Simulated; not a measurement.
The gradient vanishes at this geometry of [H6NSi2]− (point group Cs).

```xyz
9

Si     1.0878    -0.2525     1.0702
N     -0.3535    -0.5155     0.2859
Si    -1.1686     0.1470    -1.0020
H      2.3760    -0.3744     0.2499
H      1.2838     1.1022     1.7582
H      1.3245    -1.2364     2.2067
H     -2.4921    -0.5510    -1.2793
H     -0.4812     0.1123    -2.3706
H     -1.5839     1.6180    -0.8990
```
Charge -1, spin multiplicity 1.

Task: Minimum or saddle, according to PBE/def2-TZVPD, restricted as run?

Result: Minimum. Harmonic wavenumbers (cm⁻¹): 51, 90, 103, 635, 667, 681 (the lowest ones).
